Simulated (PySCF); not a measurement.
Species: C2H9NSeSi.
Numbering: `[CH3:1][N:2]([CH3:3])[SiH2:4][SeH:5]` (hydrogens: H6, H7, H8 on C1; H9, H10, H11 on C3; H12, H13 on Si4; H14 on Se5)

Method: PySCF 2.14.0, PBE0-D3(BJ)/def2-SVP geometry optimisation, gas phase; density fitting, grid level 1; the optimiser is geomeTRIC in internal coordinates, started from a GFN2-xTB structure with every atom displaced at random (about 0.01 Å).

Step 5: E = -76910.6432 eV
```
atom  x, y, z in Å  |  force x, y, z in eV/Å
C1     -1.5338   -0.6832    0.3442   -0.015   0.059   0.036
N2     -0.3968    0.2037    0.3772    0.043  -0.012   0.011
C3     -0.7297    1.6028    0.4582   -0.022  -0.036  -0.013
Si4     1.1669   -0.4194   -0.0125    0.019  -0.011   0.000
Se5     2.7007    1.0767    0.7971    0.036  -0.048   0.031
H6     -2.1737   -0.5414    1.2353   -0.007   0.001   0.007
H7     -2.1705   -0.5237   -0.5488   -0.003  -0.007  -0.004
H8     -1.2098   -1.7354    0.3376    0.005  -0.003   0.008
H9     -1.3154    1.9509   -0.4152   -0.013   0.009  -0.010
H10    -1.3299    1.8096    1.3638   -0.009   0.012  -0.001
H11     0.1759    2.2249    0.5141   -0.002  -0.006  -0.011
H12     1.4481   -0.6119   -1.4749    0.020  -0.002  -0.001
H13     1.3068   -1.7578    0.6388   -0.028  -0.004  -0.017
H14     3.8167    0.2669    0.2787   -0.025   0.049  -0.036
```

Step 6: E = -76910.6559 eV
```
atom  x, y, z in Å  |  force x, y, z in eV/Å
C1     -1.5382   -0.6870    0.3571   -0.005   0.051   0.041
N2     -0.3991    0.1977    0.3854    0.097  -0.016  -0.002
C3     -0.7228    1.6008    0.4472   -0.097  -0.052  -0.044
Si4     1.1653   -0.4236   -0.0048    0.034  -0.003  -0.008
Se5     2.6977    1.0434    0.8659    0.099  -0.126  -0.009
H6     -2.1837   -0.5293    1.2408   -0.014  -0.002   0.018
H7     -2.1680   -0.5373   -0.5422   -0.009  -0.011  -0.012
H8     -1.2168   -1.7411    0.3677   -0.004   0.044   0.008
H9     -1.3096    1.9390   -0.4309    0.007   0.000   0.021
H10    -1.3202    1.8232    1.3508   -0.013   0.017  -0.001
H11     0.1871    2.2171    0.4915    0.001  -0.011  -0.012
H12     1.4780   -0.5639   -1.4673    0.015  -0.007   0.008
H13     1.2738   -1.7864    0.6011   -0.021   0.014  -0.015
H14     3.8121    0.3103    0.2314   -0.091   0.102   0.006
```

**Question.** Estimate the geometry and energy of step 7. (The exact step hangs on the optimiser's Hessian estimate; all steps are aligned on step 6, rigid shifts and turns removed.)

**Answer.** E = -76910.6746 eV, largest force 0.255 eV/Å
```
atom  x, y, z in Å  |  force x, y, z in eV/Å
C1     -1.5448   -0.6889    0.3768    0.020   0.001   0.040
N2     -0.3990    0.1876    0.3961    0.129  -0.005  -0.022
C3     -0.7130    1.5948    0.4309   -0.170  -0.046  -0.101
Si4     1.1658   -0.4323    0.0031    0.039   0.013  -0.018
Se5     2.6973    0.9870    0.9594    0.149  -0.198  -0.061
H6     -2.1955   -0.5070    1.2515   -0.016  -0.002   0.026
H7     -2.1664   -0.5512   -0.5298   -0.014  -0.013  -0.016
H8     -1.2313   -1.7465    0.4109   -0.019   0.100   0.004
H9     -1.3033    1.9174   -0.4529    0.036  -0.015   0.064
H10    -1.3066    1.8391    1.3312   -0.008   0.018   0.000
H11     0.2017    2.2042    0.4572    0.008  -0.012  -0.003
H12     1.5210   -0.5003   -1.4559    0.002  -0.006   0.020
H13     1.2291   -1.8268    0.5394   -0.006   0.035  -0.002
H14     3.8007    0.3857    0.1760   -0.150   0.131   0.067
```

The energy changes by -0.0187 eV. The first-order estimate −F·Δx gives -0.0180 eV and the mean of the old and new forces, exact on a quadratic surface, -0.0154 eV. The step makes an angle of 72° with the force vector and moves no atom by more than 0.109 Å.

The cost below is that of the whole optimisation. Time: 2.0 min; peak memory 0.54 GiB. Hardware: an AMD EPYC 7R13 with one thread, shared host.
